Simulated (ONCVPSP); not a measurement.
## Pseudopotential generation for Al: ONCV, PBEsol, non-relativistic.

ONCVPSP 4.0.1 was run on this input:

```
# ATOM AND REFERENCE CONFIGURATION
# atsym  z   nc   nv     iexc    psfile
  Al 13.00    3    2  -116133      upf
#
#   n    l    f
    1    0    2.00
    2    0    2.00
    2    1    6.00
    3    0    2.00
    3    1    1.00
#
# PSEUDOPOTENTIAL AND OPTIMIZATION
# lmax
    1
#
#   l,   rc,      ep,       ncon, nbas, qcut
    0    2.25    0.00    4    8    2.50
    1    2.55    0.00    4    7    3.30
#
# LOCAL POTENTIAL
# lloc, lpopt,  rc(5),   dvloc0
    4    5    1.90    4.00
#
# VANDERBILT-KLEINMAN-BYLANDER PROJECTORs
# l, nproj, debl
    0    2    3.10
    1    1    0.80
#
# MODEL CORE CHARGE
# icmod, fcfact, rcfact
    0    0.00    0.00
#
# LOG DERIVATIVE ANALYSIS
# epsh1, epsh2, depsh
   -2.00    5.00    0.02
#
# OUTPUT GRID
# rlmax, drl
    6.00    0.01
#
# TEST CONFIGURATIONS
# ncnf
    4
# nvcnf
#   n    l    f
    2
    3    0    2.00
    3    1    0.00
#
    2
    3    0    1.00
    3    1    0.00
#
    2
    3    0    2.00
    3    1    0.50
#
    2
    3    0    0.00
    3    1    3.00
#
```

Command:

```bash
oncvpspnr.x < Al.dat > Al.out
```

Output (shortened: citation, most of the input echo, consistency checks and plot data are left out):

```
ONCVPSP  (Optimized Norm-Conservinng Vanderbilt PSeudopotential)
scalar-relativistic version 4.0.1

#   n    l    f        energy (Ha)
    1    0    2.00    -5.5285074E+01
    2    0    2.00    -3.9469075E+00
    2    1    6.00    -2.5570050E+00
    3    0    2.00    -2.8269182E-01
    3    1    1.00    -9.9126024E-02

Reference configufation results
  iterations    25
  all-electron total energy (Ha)   -2.41738453D+02

Begin loop to  construct optimized pseudo wave functions
and semi-local pseudopoentials for all angular momenta

   Wellstate for l =  0  n =  6
     eigenvalue =   2.8173
     asymptotic potential =   3.3173
     half-point radius =  4.5750

Calculating optimized projector #   1

 for l=   0

    Fraction of norm inside rc  0.432376
    Optimizing pswf for qcut=   2.49 a_B^-1,  ecut=   3.11 Ha
    Residual kinetic energy error=  4.71D-03 Ha

    Energy error per electron        Cutoff
         Ha          eV             Ha
         0.01000     0.27211        2.28
         0.00100     0.02721       10.03
         0.00010     0.00272       32.08
         0.00001     0.00027       38.02

Calculating optimized projector #   2

 for l=   0

    Fraction of norm inside rc  0.125759
    Optimizing pswf for qcut=   2.49 a_B^-1,  ecut=   3.11 Ha
    Residual kinetic energy error=  1.43D-01 Ha

    Energy error per electron        Cutoff
         Ha          eV             Ha
         0.01000     0.27211       10.72
         0.00100     0.02721       38.93
         0.00010     0.00272       46.59
         0.00001     0.00027       54.48

Calculating optimized projector #   1

 for l=   1

    Fraction of norm inside rc  0.312324
    Optimizing pswf for qcut=   3.30 a_B^-1,  ecut=   5.44 Ha
    Residual kinetic energy error=  2.82D-05 Ha

    Energy error per electron        Cutoff
         Ha          eV             Ha
         0.01000     0.27211        1.26
         0.00100     0.02721        2.03
         0.00010     0.00272        2.96
         0.00001     0.00027       10.67

Construct Vanderbilt / Kleinmman-Bylander projectors

B matrix Hermiticity error, ll=   0
   1   2    4.0894E-08

  Orthonormal projector coefficients  4.1613E+00 -9.2452E-01

Pseudoatom total energy   -1.932069

Diagnostic tests using Vanderbilt-Kleinman-Bylander pseudopotentials
  1 or more projectors used as specified by nproj input data

   l    rcore       rmatch      e in        delta e   norm test  slope test

   0   2.2507190   2.3190557  -0.2826918   0.0000000   1.0000000   1.0000002
   0   2.2507190   2.3190557   2.8173082   0.0000002   0.9999999   0.9999999

   1   2.5519894   2.6294733  -0.0991260   0.0000000   1.0000000   0.9999987

 Testing for bound ghosts
   n   l    E NL Schr. Eq   E Basis Diag.   E Cutoff

   1   0       -0.282692       -0.280442     51.51

   2   1       -0.099126       -0.092734     23.47

 Testing for highly-localized positive-energy ghosts
       l    <radius>/rc     E Basis Diag.   E Cutoff

Test configuration 0

   n   l     f        eae           eps        diff
   1   0  2.0000  -55.28507443
   2   0  2.0000   -3.94690746
   2   1  6.0000   -2.55700501
   3   0  2.0000   -0.28269182   -0.28269181    1.08D-08
   3   1  1.0000   -0.09912602   -0.09912602    0.00D+00

    Total energies and differences
      AE_ref= -2.41738453D+02  AE_tst= -2.41738453D+02  dif=  0.00D+00
      PS_ref= -1.93206919D+00  PS_tst= -1.93206919D+00  dif= -2.00D-15
      PSP excitation error=  2.00D-15

Test configuration 1

   n   l     f        eae           eps        diff
   1   0  2.0000  -55.59698127
   2   0  2.0000   -4.25327501
   2   1  6.0000   -2.86377399
   3   0  2.0000   -0.54200050   -0.54200032    1.86D-07

    Total energies and differences
      AE_ref= -2.41738453D+02  AE_tst= -2.41527291D+02  dif=  2.11D-01
      PS_ref= -1.93206919D+00  PS_tst= -1.72086928D+00  dif=  2.11D-01
      PSP excitation error= -3.80D-05

Test configuration 2

   n   l     f        eae           eps        diff
   1   0  2.0000  -56.06059032
   2   0  2.0000   -4.70298040
   2   1  6.0000   -3.31350943
   3   0  1.0000   -0.86757068   -0.86675803    8.13D-04

    Total energies and differences
      AE_ref= -2.41738453D+02  AE_tst= -2.40824014D+02  dif=  9.14D-01
      PS_ref= -1.93206919D+00  PS_tst= -1.01776168D+00  dif=  9.14D-01
      PSP excitation error=  1.32D-04

Test configuration 3

   n   l     f        eae           eps        diff
   1   0  2.0000  -55.42801075
   2   0  2.0000   -4.08794572
   2   1  6.0000   -2.69820002
   3   0  2.0000   -0.40546904   -0.40545800    1.10D-05
   3   1  0.5000   -0.20894051   -0.20897013   -2.96D-05

    Total energies and differences
      AE_ref= -2.41738453D+02  AE_tst= -2.41662085D+02  dif=  7.64D-02
      PS_ref= -1.93206919D+00  PS_tst= -1.85569470D+00  dif=  7.64D-02
      PSP excitation error= -6.00D-06

Test configuration 4

   n   l     f        eae           eps        diff
   1   0  2.0000  -55.41587118
   2   0  2.0000   -4.07467731
   2   1  6.0000   -2.68376220
   3   1  3.0000   -0.14208783   -0.14196004    1.28D-04

    Total energies and differences
      AE_ref= -2.41738453D+02  AE_tst= -2.41358541D+02  dif=  3.80D-01
      PS_ref= -1.93206919D+00  PS_tst= -1.55255592D+00  dif=  3.80D-01
      PSP excitation error=  3.99D-04
```

oncvpspnr.x prints “scalar-relativistic version” in its banner although the run is non-relativistic.

The run took about 2 s on one core of a shared server CPU.
